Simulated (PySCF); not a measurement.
Task: Give a PBE0-D3(BJ)/def2-SVP geometry of `[O+]#[C-]->[Ru+]1234([SH])(<-[C-]#[O+])<-[cH]5[cH]->1[cH]->2[cH-]->3[cH]->45` (RuCp(CO)2(SH)). (Singlet state.)

Result: 
```xyz
17
C7H6O2RuS angstrom
Ru    -0.0860    0.1114   -0.6007
C      0.8030   -0.9171    1.1921
C     -0.6129   -0.9383    1.3451
C     -1.0844    0.3959    1.4086
C      0.0541    1.2678    1.3022
C      1.2133    0.4568    1.1772
H      1.4541   -1.7871    1.1339
H     -1.2385   -1.8291    1.3364
H     -2.1208    0.7050    1.5306
H      0.0363    2.3556    1.3462
H      2.2376    0.8181    1.0948
C      1.2501    0.0455   -1.8853
O      2.0952    0.0008   -2.6576
C     -1.0349    1.3308   -1.6420
O     -1.6181    2.1035   -2.2529
S     -1.2155   -1.6493   -1.7827
H     -0.1612   -2.4710   -1.9856
```

Orientation and origin are arbitrary. Atoms count from 1 in this order. The C–Ru distances run from 1.855 Å (Ru1–C12) to 2.273 Å (Ru1–C3), a spread of 0.418 Å. Ru1 (ruthenium bonded to 7 C and S) has angles from 36.4° to 161.0°. The C–C distances run from 1.416 Å (C3–C4) to 1.438 Å (C4–C5), a spread of 0.022 Å.

Bonds between heavy atoms (Å): Ru1–C2 2.250, Ru1–C3 2.273, Ru1–C4 2.262, Ru1–C5 2.231, Ru1–C6 2.229, Ru1–C12 1.855, Ru1–C14 1.863, Ru1–S16 2.403, C2–C3 1.424, C2–C6 1.434, C3–C4 1.416, C4–C5 1.438, C5–C6 1.420, C12–O13 1.146, C14–O15 1.145.

Computed, not measured: PBE0-D3(BJ)/def2-SVP geometry optimisation, gas phase, def2 core potentials past Kr (PySCF).

Point group: C1 (no symmetry element, even within 0.4 Å). Stationary, but not proved a minimum. Torsions: Ru1–C2–C3–Ru1 0°, Ru1–C2–C6–Ru1 0°, Ru1–C3–C4–Ru1 0°, Ru1–C4–C5–Ru1 0°, Ru1–C5–C6–Ru1 0°.

Time: 9.3 min of wall time; peak memory 1.2 GiB. Hardware: one thread, Arm Neoverse V2 (aarch64), no GPU, shared host. This is the geometry optimisation.
